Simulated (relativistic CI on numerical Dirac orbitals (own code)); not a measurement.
**Electric-dipole transitions in Bh¹⁰²⁺**

Calculated at this level of theory: Dirac-Coulomb-Breit CI, separate exchange-only KLI orbitals for each configuration, QED by a radiative potential, unscaled Slater integrals (own radial code, finite nucleus).

Configuration list (outside the closed core 1s2): 2s2 2p, 2s 2p2, 2p3, 2s2 3s, 2s2 3p, 2s2 3d, 2p2 3s, 2p2 3p, 2s 2p 3s, 2p2 3d, 2s 2p 3p, 2s2 4s, 2s 2p 3d, 2s2 4p, 2s2 4d, 2s2 4f. Levels of other configurations are missing.

| λ vac (nm) | Lower | Upper | A (s⁻¹) | gf | Branching (%) |
| --- | --- | --- | --- | --- | --- |
| 0.04133 | 2s 2p2 4P_3/2 [4] | 2s 2p 3d 4D°_3/2 [73] | 6.33e+15 | 6.48e-01 | 65.2 |
| 0.04135 | 2s 2p2 4P_3/2 [4] | 2s 2p 3d 4D°_5/2 [71] | 3.73e+15 | 5.73e-01 | 41.6 |
| 0.04137 | 2s 2p2 2D_3/2 [6] | 2s 2p 3d 2F°_5/2 [79] | 7.90e+15 | 1.22e+00 | 84.9 |
| 0.04139 | 2s2 2p 2P°_1/2 [1] | 2s2 3d 2D_3/2 [27] | 8.08e+15 | 8.30e-01 | 86.3 |
| 0.04139 | 2s 2p2 2D_5/2 [5] | 2s 2p 3d 2F°_7/2 [72] | 8.08e+15 | 1.66e+00 | 94.1 |
| 0.04140 | 2s 2p2 2D_5/2 [5] | 2s 2p 3d 4D°_5/2 [71] | 4.22e+15 | 6.51e-01 | 47.1 |
| 0.04158 | 2s 2p2 4P_1/2 [2] | 2s 2p 3d 4D°_1/2 [35] | 1.04e+16 | 5.37e-01 | 89.3 |
| 0.04159 | 2s 2p2 4P_1/2 [2] | 2s 2p 3d 2P°_3/2 [34] | 9.32e+15 | 9.67e-01 | 87.3 |
| 0.04161 | 2p3 2P°_3/2 [8] | 2p2 3d 2D_3/2 [93] | 8.71e+15 | 9.05e-01 | 78.1 |
| 0.04162 | 2p3 2P°_3/2 [8] | 2p2 3d 2D_5/2 [92] | 1.03e+16 | 1.61e+00 | 89.1 |
| 0.04312 | 2s2 2p 2P°_3/2 [3] | 2s2 4d 2D_5/2 [64] | 2.45e+15 | 4.09e-01 | 75.2 |
| 0.04487 | 2s2 2p 2P°_3/2 [3] | 2s 2p 3p 2D_5/2 [48] | 2.96e+15 | 5.36e-01 | 98.4 |
| 0.04495 | 2s2 2p 2P°_1/2 [1] | 2s 2p 3p 4D_3/2 [21] | 3.09e+15 | 3.74e-01 | 99.1 |
| 0.05692 | 2s 2p2 4P_5/2 [9] | 2s 2p 3d 2F°_7/2 [100] | 2.05e+15 | 7.98e-01 | 70.7 |
| 0.05727 | 2s 2p2 4P_5/2 [9] | 2s 2p 3d 4D°_7/2 [97] | 9.81e+15 | 3.86e+00 | 98.9 |
| 0.05728 | 2s 2p2 4P_5/2 [9] | 2s 2p 3d 2D°_5/2 [96] | 5.50e+15 | 1.62e+00 | 83.3 |
| 0.05730 | 2s2 2p 2P°_3/2 [3] | 2s2 3d 2D_5/2 [36] | 7.30e+15 | 2.16e+00 | 99.9 |
| 0.05734 | 2s 2p2 2S_1/2 [10] | 2s 2p 3d 2P°_3/2 [102] | 4.91e+15 | 9.67e-01 | 62.3 |
| 0.05736 | 2s 2p2 2P_3/2 [11] | 2s 2p 3d 2D°_5/2 [101] | 1.03e+16 | 3.05e+00 | 92.3 |
| 0.05738 | 2s 2p2 4P_3/2 [4] | 2s 2p 3d 4P°_5/2 [38] | 6.48e+15 | 1.92e+00 | 88.2 |
| 0.05739 | 2s 2p2 2D_5/2 [5] | 2s 2p 3d 2F°_7/2 [40] | 7.26e+15 | 2.87e+00 | 99.9 |
| 0.05750 | 2p3 4S°_3/2 [12] | 2p2 3d 4P_5/2 [107] | 9.34e+15 | 2.78e+00 | 77.4 |
| 0.05752 | 2p3 2D°_5/2 [13] | 2p2 3d 2F_7/2 [108] | 1.16e+16 | 4.61e+00 | 94.4 |
| 0.05755 | 2p3 4S°_3/2 [12] | 2p2 3d 2P_3/2 [105] | 4.73e+15 | 9.40e-01 | 80.0 |
| 0.05759 | 2p3 2D°_5/2 [13] | 2p2 3d 2F_5/2 [106] | 3.60e+15 | 1.07e+00 | 57.3 |
| 0.05765 | 2s 2p2 2S_1/2 [10] | 2s 2p 3d 2P°_1/2 [99] | 7.17e+15 | 7.14e-01 | 88.2 |
| 0.05770 | 2s 2p2 2P_1/2 [7] | 2s 2p 3d 2P°_3/2 [42] | 5.34e+15 | 1.07e+00 | 72.9 |
| 0.05771 | 2p3 2P°_3/2 [8] | 2p2 3d 2D_5/2 [43] | 7.21e+15 | 2.16e+00 | 97.9 |
| 0.05772 | 2s 2p2 2D_3/2 [6] | 2s 2p 3d 2F°_5/2 [41] | 5.69e+15 | 1.71e+00 | 76.9 |
| 0.05775 | 2p3 2P°_1/2 [14] | 2p2 3d 2D_3/2 [109] | 7.19e+15 | 1.44e+00 | 83.1 |
| 0.13054 | 2s 2p2 4P_3/2 [4] | 2p3 4S°_3/2 [12] | 5.23e+14 | 5.35e-01 | 49.0 |
| 0.13087 | 2s 2p2 2D_5/2 [5] | 2p3 2D°_5/2 [13] | 5.01e+14 | 7.72e-01 | 47.8 |
| 0.13100 | 2s2 2p 2P°_3/2 [3] | 2s 2p2 2P_3/2 [11] | 1.07e+15 | 1.10e+00 | 98.7 |
| 0.13154 | 2s2 2p 2P°_1/2 [1] | 2s 2p2 2P_1/2 [7] | 7.21e+14 | 3.74e-01 | 99.5 |
| 0.13157 | 2s 2p2 4P_1/2 [2] | 2p3 2P°_3/2 [8] | 5.22e+14 | 5.42e-01 | 99.9 |
| 0.13161 | 2s2 2p 2P°_1/2 [1] | 2s 2p2 2D_3/2 [6] | 6.98e+14 | 7.25e-01 | 99.9 |
| 0.13222 | 2s 2p2 2P_3/2 [11] | 2p3 2P°_3/2 [23] | 1.06e+15 | 1.11e+00 | 65.9 |
| 0.13284 | 2s 2p2 2D_3/2 [6] | 2p3 2D°_5/2 [13] | 5.31e+14 | 8.43e-01 | 50.7 |
| 0.15962 | 2s2 3p 2P°_3/2 [26] | 2s2 4d 2D_5/2 [64] | 7.64e+14 | 1.75e+00 | 23.5 |
| 0.16099 | 2s2 3d 2D_3/2 [27] | 2s2 4f 2F°_5/2 [65] | 1.52e+15 | 3.53e+00 | 88.0 |
| 0.17119 | 2s2 3d 2D_5/2 [36] | 2s2 4f 2F°_7/2 [66] | 1.52e+15 | 5.33e+00 | 94.1 |
| 0.44498 | 2s 2p 3s 4P°_3/2 [18] | 2s 2p 3p 2D_5/2 [29] | 8.61e+13 | 1.53e+00 | 64.9 |
| 0.44511 | 2s2 3s 2S_1/2 [15] | 2s2 3p 2P°_3/2 [26] | 8.66e+13 | 1.03e+00 | 56.9 |
| 0.44537 | 2s 2p 3s 4P°_1/2 [17] | 2s 2p 3p 4P_3/2 [28] | 7.78e+13 | 9.26e-01 | 14.1 |
| 0.44814 | 2s 2p 3s 4P°_5/2 [46] | 2s 2p 3p 4D_7/2 [67] | 8.49e+13 | 2.05e+00 | 69.5 |

Terms are leading LS components. Brackets give the number of a level in order of energy, since labels repeat. The list gives strong lines, with weight on those to low levels, without lines whose two gauges differ by over a factor of 2.5, among the lowest 116 of 132 levels, so that lines to higher ones, which can be the strongest, are missing. Levels whose partners in the same complex of configurations lie outside the list can be far off, and so can their lines. Rates are taken at the computed energies, electric ones in the length gauge.

At this charge energies of transitions that change n are usually good to better than 1 %, and those within a shell (Δn = 0) to a few per cent.

LS names give the leading component of a level, which can be under half, so a name can repeat, a term be missing and a line seem to break the LS rules.

The run behind this took 0.41 s of wall time on one thread (processor not recorded).
